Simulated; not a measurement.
# A rate constant, worked out

An elementary step of SnH4S2, closed shell (SnH₄S₂ ([SH][SnH2][SH]) → SnH₂S ([S][SnH2]) + H₂S (still joined by a long Sn–S bond); Sn–S, S–H broken or loosened, S–H formed or tightened). The start structure is the reactant molecule, and the electronic barrier above it is 1.558 eV by CCSD(T) at an estimated basis limit (MP2 extrapolated from triple and quadruple zeta, plus CCSD(T) − MP2 in triple zeta). Program: an electronic-structure code. Basis: def2-TZVPP and def2-QZVPP. Cores are frozen in the correlated methods. Filled d shells of the heavier atoms are correlated. Core potentials replace the inner electrons of the atoms past krypton. The def2 sets are not built for correlating such inner shells, so the correlated values are less sure here. Extrapolation: Hartree–Fock as exp(−7.88 √X), correlation as X^−2.97. Harmonic wavenumbers at PBE0-D4/def2-TZVP, in cm⁻¹:

Start: 90, 142, 182, 354, 357, 371, 497, 601, 688, 726, 726, 1955, 1965, 2713, 2713.

Saddle: 399i, 189, 250, 354, 419, 443, 467, 547, 594, 725, 1112, 1479, 1906, 1919, 2714.

Problem. Work out the transition-state-theory rate constant at 500 K from these numbers alone (harmonic vibrations; rotation, path degeneracy and anharmonicity left out), and the Wigner tunnelling factor. Use 1 cm⁻¹ = 1.2398 × 10⁻⁴ eV and k_B = 8.617 × 10⁻⁵ eV/K.

Solution. Zero-point energies, half the sums: start 14080/2 cm⁻¹ = 0.8728 eV; saddle, real modes only, 13118/2 cm⁻¹ = 0.8132 eV.
Barrier with zero-point energy: 1.558 + 0.8132 − 0.8728 = 1.4984 eV.
k_BT = 0.04309 eV, so the barrier is 34.78 k_BT.
Vibrational partition functions from the zero-point level, ln q = −Σ ln(1 − exp(−hν/k_BT)): start 5.669, saddle 3.599.
k = (k_BT/h) exp(ln q‡ − ln q) exp(−E0/k_BT), with log₁₀(k_BT/h in s⁻¹) = 13.02: log₁₀ k = 13.02 + (-2.070 − 34.78)/2.3026 = -2.98, so k ≈ 1 × 10^(-3) s⁻¹.
Wigner factor: 1 + (hν‡/k_BT)²/24 = 1 + (1.15)²/24 = 1.05. A change of 1 kcal/mol (0.043 eV) in the barrier would change k by a factor of 2.7 at this temperature.

No T1 diagnostic of these runs exceeds 0.017.

Labels in which every atom is bracketed show which atoms are joined, not bond orders.

For scale, one of the runs: CCSD(T)/def2-TZVPP, 190 basis functions (an equivalent command: `dft run in.yaml --threads 4`). Hardware: 4 CPU threads, shared host. Wall time 45 s; peak host memory 2.1 GiB.
